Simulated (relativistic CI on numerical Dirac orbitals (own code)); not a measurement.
**Calculated levels, Pu⁶²⁺**

Computed by Dirac-Coulomb-Breit CI, KLI orbitals optimised for each configuration, model QED (radiative potential, 1s self-energy scaled to tabulated hydrogen-like ionisation energies), unscaled Slater integrals (own radial code, finite nucleus).

CI space (outside the closed core [Ar] 3d10): 4s²4p², 4s²4p4d, 4s4p³, 4s²4d², 4p⁴, 4s²4p4f, 4s4p²4d, 4s²4f², 4s4p²4f, 4p²4d², 4s²4d4f, 4s4p4d², 4p³4d, 4p²4f², 4s4p4d4f, 4p³4f. Levels of other configurations are missing.

The lowest level is 4s²4p² ³P0, with 68 % of that term; Hund's rules for 4s²4p² give ³P with J = 0, in agreement.

| No. | Configuration | Term | J | E (eV) | % | Landé g | jj configuration (%) |
| --- | --- | --- | --- | --- | --- | --- | --- |
| 1 | 4s²4p² | ³P | 0 | 0.00 | 68 |  | 4p1/2^2 (100) |
| 2 | 4s²4p² | ³P | 1 | 344.11 | 100 | 1.492 | 4p1/2 4p3/2 (100) |
| 3 | 4s²4p² | ¹D | 2 | 350.12 | 65 | 1.162 | 4p1/2 4p3/2 (100) |
| 4 | 4s4p³(2P°) | ³P° | 2 | 497.46 | 48 | 1.517 | 4s 4p3/2 (98) |
| 5 | 4s4p³(2D°) | ³D° | 1 | 518.57 | 30 | 1.104 | 4s 4p3/2 (94) |
| 6 | 4s²4p4d | ³F° | 2 | 569.76 | 75 | 0.754 | 4p1/2 4d3/2 (99) |
| 7 | 4s²4p4d | ³D° | 1 | 598.45 | 49 | 0.846 | 4p1/2 4d3/2 (94) |
| 8 | 4s²4p4d | ³P° | 2 | 655.24 | 47 | 1.285 | 4p1/2 4d5/2 (98) |
| 9 | 4s²4p4d | ³F° | 3 | 656.66 | 50 | 1.106 | 4p1/2 4d5/2 (99) |
| 10 | 4s²4p² | ³P | 2 | 698.95 | 65 | 1.318 | 4p3/2^2 (99) |
| 11 | 4s²4p² | ¹S | 0 | 712.10 | 67 |  | 4p3/2^2 (99) |
| 12 | 4s4p²(1S)<2S>4d | ³D | 1 | 724.82 | 46 | 0.458 | 4s 4p1/2^2 4d3/2 (99) |
| 13 | 4s4p²(1S)<2S>4d | ³D | 2 | 730.64 | 30 | 1.121 | 4s 4p1/2^2 4d3/2 (98) |
| 14 | 4s4p²(1S)<2S>4d | ³D | 3 | 806.46 | 36 | 1.338 | 4s 4p1/2^2 4d5/2 (98) |
| 15 | 4s4p²(3P)<4P>4d | ³F | 2 | 818.24 | 27 | 1.033 | 4s 4p1/2^2 4d5/2 (98) |
| 16 | 4s4p³(2D°) | ³D° | 2 | 834.67 | 49 | 1.549 | 4s 4p1/2 4p3/2^2 (98) |
| 17 | 4s4p³(2D°) | ³D° | 3 | 848.04 | 97 | 1.319 | 4s 4p1/2 4p3/2^2 (97) |
| 18 | 4s4p³(2P°) | ³P° | 0 | 856.14 | 95 |  | 4s 4p1/2 4p3/2^2 (95) |
| 19 | 4s4p³(2P°) | ³P° | 1 | 868.01 | 43 | 1.299 | 4s 4p1/2 4p3/2^2 (95) |
| 20 | 4s4p³(2D°) | ¹D° | 2 | 869.74 | 70 | 1.084 | 4s 4p1/2 4p3/2^2 (91) |
| 21 | 4s4p³(4S°) | ³S° | 1 | 872.33 | 36 | 1.339 | 4s 4p1/2 4p3/2^2 (98) |
| 22 | 4s²4p4f | ³G | 3 | 897.50 | 72 | 0.817 | 4p1/2 4f5/2 (99) |
| 23 | 4s²4p4f | ³F | 2 | 906.64 | 46 | 0.876 | 4p1/2 4f5/2 (98) |
| 24 | 4s²4p4f | ³D | 3 | 924.81 | 52 | 1.195 | 4p1/2 4f7/2 (98) |
| 25 | 4s²4p4f | ³G | 4 | 925.14 | 42 | 1.078 | 4p1/2 4f7/2 (99) |
| 26 | 4s²4p4d | ³D° | 2 | 938.22 | 49 | 1.051 | 4p3/2 4d3/2 (91) |
| 27 | 4s²4p4d | ³F° | 3 | 940.11 | 48 | 1.080 | 4p3/2 4d3/2 (97) |
| 28 | 4s²4p4d | ³P° | 0 | 940.75 | 94 |  | 4p3/2 4d3/2 (94) |
| 29 | 4s²4p4d | ³P° | 1 | 940.85 | 54 | 1.098 | 4p3/2 4d3/2 (95) |
| 30 | 4s²4p4d | ³F° | 4 | 993.26 | 99 | 1.241 | 4p3/2 4d5/2 (99) |
| 31 | 4s²4p4d | ³P° | 2 | 1001.42 | 44 | 1.227 | 4p3/2 4d5/2 (98) |
| 32 | 4s²4p4d | ³D° | 3 | 1018.76 | 63 | 1.207 | 4p3/2 4d5/2 (97) |
| 33 | 4p⁴ | ³P | 2 | 1021.20 | 58 | 1.302 | 4p3/2^2 (86) |
| 34 | 4s²4p4d | ¹P° | 1 | 1023.44 | 63 | 1.070 | 4p3/2 4d5/2 (98) |
| 35 | 4p⁴ | ¹S | 0 | 1032.98 | 55 |  | 4p3/2^2 (84) |
| 36 | 4s4p²(1S)<2S>4f | ³F° | 2 | 1054.76 | 44 | 0.640 | 4s 4p1/2^2 4f5/2 (99) |
| 37 | 4s4p²(3P)<4P>4d | ⁵D | 0 | 1055.07 | 80 |  | 4s 4p1/2 4p3/2 4d3/2 (93) |
| 38 | 4s4p²(3P)<4P>4d | ⁵D | 1 | 1055.14 | 51 | 1.123 | 4s 4p1/2 4p3/2 4d3/2 (99) |
| 39 | 4s4p²(3P)<4P>4d | ⁵F | 2 | 1056.13 | 43 | 1.076 | 4s 4p1/2 4p3/2 4d3/2 (94) |
| 40 | 4s4p²(1S)<2S>4f | ³F° | 3 | 1056.60 | 29 | 1.062 | 4s 4p1/2^2 4f5/2 (97) |
| 41 | 4s4p²(3P)<4P>4d | ⁵F | 3 | 1060.17 | 42 | 1.126 | 4s 4p1/2 4p3/2 4d3/2 (98) |
| 42 | 4s4p²(1D)<2D>4d | ³G | 4 | 1072.48 | 32 | 1.155 | 4s 4p1/2 4p3/2 4d3/2 (96) |
| 43 | 4s4p²(1S)<2S>4f | ³F° | 4 | 1078.66 | 38 | 1.254 | 4s 4p1/2^2 4f7/2 (99) |
| 44 | 4s4p²(3P)<2P>4d | ³F | 2 | 1083.10 | 63 | 0.917 | 4s 4p1/2 4p3/2 4d3/2 (94) |
| 45 | 4s4p²(3P)<4P>4f | ³G° | 3 | 1084.01 | 25 | 1.008 | 4s 4p1/2^2 4f7/2 (97) |
| 46 | 4s4p²(3P)<4P>4d | ³D | 3 | 1087.94 | 30 | 1.208 | 4s 4p1/2 4p3/2 4d3/2 (96) |
| 47 | 4s4p²(1D)<2D>4d | ³P | 1 | 1089.03 | 20 | 1.314 | 4s 4p1/2 4p3/2 4d3/2 (98) |
| 48 | 4s4p²(1D)<2D>4d | ³D | 2 | 1090.68 | 31 | 1.373 | 4s 4p1/2 4p3/2 4d3/2 (94) |
| 49 | 4s4p²(3P)<2P>4d | ³D | 1 | 1092.45 | 38 | 1.164 | 4s 4p1/2 4p3/2 4d3/2 (98) |
| 50 | 4s4p²(1D)<2D>4d | ³G | 3 | 1092.95 | 37 | 1.008 | 4s 4p1/2 4p3/2 4d3/2 (97) |
| 51 | 4s4p²(1D)<2D>4d | ³D | 1 | 1111.18 | 42 | 0.980 | 4s 4p1/2 4p3/2 4d3/2 (95) |
| 52 | 4s4p²(3P)<2P>4d | ³F | 2 | 1115.04 | 32 | 0.988 | 4s 4p1/2 4p3/2 4d3/2 (89) |
| 53 | 4s4p²(1D)<2D>4d | ³P | 0 | 1115.42 | 71 |  | 4s 4p1/2 4p3/2 4d3/2 (83) |
| 54 | 4s4p²(3P)<4P>4d | ⁵D | 4 | 1123.59 | 47 | 1.385 | 4s 4p1/2 4p3/2 4d5/2 (99) |
| 55 | 4s4p²(1D)<2D>4d | ³G | 5 | 1138.91 | 61 | 1.265 | 4s 4p1/2 4p3/2 4d5/2 (99) |
| 56 | 4s4p²(3P)<4P>4d | ³P | 2 | 1139.95 | 36 | 1.372 | 4s 4p1/2 4p3/2 4d5/2 (98) |
| 57 | 4s4p²(3P)<4P>4d | ³F | 3 | 1148.14 | 42 | 1.265 | 4s 4p1/2 4p3/2 4d5/2 (96) |
| 58 | 4s4p²(1D)<2D>4d | ³D | 3 | 1154.61 | 61 | 1.300 | 4s 4p1/2 4p3/2 4d5/2 (97) |
| 59 | 4s4p²(3P)<4P>4d | ³P | 1 | 1155.43 | 37 | 1.154 | 4s 4p1/2 4p3/2 4d5/2 (94) |
| 60 | 4s4p²(1D)<2D>4d | ¹G | 4 | 1157.76 | 40 | 1.154 | 4s 4p1/2 4p3/2 4d5/2 (94) |
| 61 | 4s4p²(1D)<2D>4d | ¹D | 2 | 1158.73 | 32 | 1.102 | 4s 4p1/2 4p3/2 4d5/2 (93) |
| 62 | 4s4p²(3P)<2P>4d | ³D | 3 | 1164.85 | 42 | 1.235 | 4s 4p1/2 4p3/2 4d5/2 (97) |
| 63 | 4s4p²(3P)<2P>4d | ³F | 4 | 1167.24 | 56 | 1.170 | 4s 4p1/2 4p3/2 4d5/2 (94) |
| 64 | 4s4p²(3P)<4P>4d | ³D | 1 | 1168.53 | 39 | 0.918 | 4s 4p1/2 4p3/2 4d5/2 (96) |
| 65 | 4s4p²(1D)<2D>4d | ³S | 1 | 1177.43 | 29 | 1.342 | 4s 4p1/2 4p3/2 4d5/2 (96) |
| 66 | 4s²4d² | ³F | 2 | 1177.75 | 63 | 0.812 | 4d3/2^2 (82) |
| 67 | 4s4p²(3P)<4P>4d | ³P | 0 | 1178.17 | 50 |  | 4s 4p1/2 4p3/2 4d5/2 (92) |
| 68 | 4s4p²(1D)<2D>4d | ³D | 2 | 1179.42 | 37 | 1.145 | 4s 4p1/2 4p3/2 4d5/2 (89) |
| 69 | 4s4p²(1D)<2D>4d | ¹F | 3 | 1181.35 | 44 | 1.064 | 4s 4p1/2 4p3/2 4d5/2 (94) |
| 70 | 4s4p²(3P)<2P>4d | ³P | 2 | 1184.54 | 41 | 1.176 | 4s 4p1/2 4p3/2 4d5/2 (94) |

Energies count from the lowest computed level; ° marks odd parity. Percentages are summed over parent terms; the parents shown are those of the largest component, closed shells are left out there, and <> holds an intermediate term. Filled j subshells are mostly left out of the jj labels.

The mean weight of the leading LS term, summed over parents, in these 70 levels is 51 %, and that of the leading jj configuration (from the same eigenvectors) 96 %, so the LS labels are nominal.

At this charge energies of transitions that change n are usually good to better than 1 %, and those within a shell (Δn = 0) to a few per cent.

LS names give the leading component of a level, which can be under half, so a name can repeat, a term be missing and a line seem to break the LS rules.

Cost: the run behind this took 0.99 s of wall time on one thread (processor not recorded).
